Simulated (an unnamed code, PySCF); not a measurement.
Reaction R1 → P1, each structure at its B3LYP-D3(BJ)/def2-TZVP stationary point, reached from a drawn start; harmonic modes at that level show minima.
R1, ClH7OSiSn (SMILES Cl.[SiH3][O][SnH3]) (charge 0, multiplicity 1):
```csv
atom,x (Å),y (Å),z (Å)
Si,-1.6420,-0.5578,0.2143
O,-0.1823,0.1054,-0.1587
Sn,1.6700,-0.1447,0.5654
H,-2.0003,-0.2746,1.6263
H,-2.6549,0.0338,-0.6857
H,-1.6098,-2.0303,0.0328
H,1.4964,-1.3096,1.8019
H,2.5746,-0.6926,-0.7659
H,2.1131,1.3947,1.1356
Cl,0.2926,2.1843,-2.3320
H,-0.0576,1.2913,-1.4339
```
P1, ClH7OSiSn (SMILES O[SiH3].[Cl][SnH3]) (charge 0, multiplicity 1):
```tsv
atom	x (Å)	y (Å)	z (Å)
Cl	-0.5823	-2.5100	-0.0234
Sn	-2.1260	-0.6956	-0.0621
H	-1.4981	0.4323	-1.1677
H	-2.2490	-0.1459	1.5399
H	-3.5675	-1.4190	-0.6230
Si	1.8567	1.0301	-0.1191
O	0.8836	0.1739	0.9067
H	1.6523	2.4520	0.2238
H	1.4831	0.8008	-1.5367
H	3.2847	0.6688	0.0508
H	0.8625	-0.7876	0.8108
```

P less R. No zero-point or thermal terms; no spin–orbit coupling. One arrangement of each flexible species, with no search for the lowest. No counterpoise correction.

The values were computed with the unnamed code; PySCF for the D3/D4 terms. Each number belongs to the level named beside it. Elements past Kr take the def2 small-core potentials, without spin–orbit coupling.

Problem. Give the reaction energy at the level HF/def2-TZVPPD.

Solution. -15.2 kcal/mol

Problem. What is the computed reaction energy (r2SCAN-D3(BJ)/def2-TZVPPD)?

Solution. -12.5 kcal/mol

Problem. What reaction energy does PBE0-D4/def2-TZVPPD give?

Solution. -13.4 kcal/mol
